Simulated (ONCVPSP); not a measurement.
**An odd input for ONCVPSP 4.0.1 (phosphorus (P))**

Command:

```bash
oncvpsp.x < P.dat > P.out
```

Input:

```
# ATOM AND REFERENCE CONFIGURATION
# atsym  z   nc   nv     iexc    psfile
  P 15.00    3    2  -116133      upf
#
#   n    l    f
    1    0    2.00
    2    0    2.00
    2    1    6.00
    3    0    2.00
    3    1    3.00
#
# PSEUDOPOTENTIAL AND OPTIMIZATION
# lmax
    2
#
#   l,   rc,      ep,       ncon, nbas, qcut
    0    1.20    0.00    3    7    6.70
    1    1.50    0.00    5    8    5.30
    2    0.10    0.20    5   10    6.10
#
# LOCAL POTENTIAL
# lloc, lpopt,  rc(5),   dvloc0
    4    5    0.85    2.00
#
# VANDERBILT-KLEINMAN-BYLANDER PROJECTORs
# l, nproj, debl
    0    2    2.60
    1    2    0.80
    2    1    2.20
#
# MODEL CORE CHARGE
# icmod, fcfact, rcfact
    0    0.00    0.00
#
# LOG DERIVATIVE ANALYSIS
# epsh1, epsh2, depsh
   -2.00    5.00    0.02
#
# OUTPUT GRID
# rlmax, drl
    6.00    0.01
#
# TEST CONFIGURATIONS
# ncnf
    4
# nvcnf
#   n    l    f
    2
    3    0    2.00
    3    1    2.00
#
    2
    3    0    2.00
    3    1    1.00
#
    2
    3    0    2.00
    3    1    0.00
#
    2
    3    0    2.00
    3    1    2.50
#
```

This is an input that runs to its end, with one change: rc of l = 2 set to 0.10 bohr. The unchanged file is no sound one. Note: ghosts flagged at negative energy: s at -190.3 eV; GHOST(+) flags only above 600 eV. A true bound ghost makes a file unfit for plane-wave use.

Q: How does the run end?

A: The program refuses the input: "test_data: rc < rc(lloc) for l = 2. Not allowed.".

```
ONCVPSP  (Optimized Norm-Conservinng Vanderbilt PSeudopotential)
scalar-relativistic version 4.0.1

test_data: rc < rc(lloc) for l = 2.  Not allowed.
ERROR: test_data found   1 ERROR; stopping
```
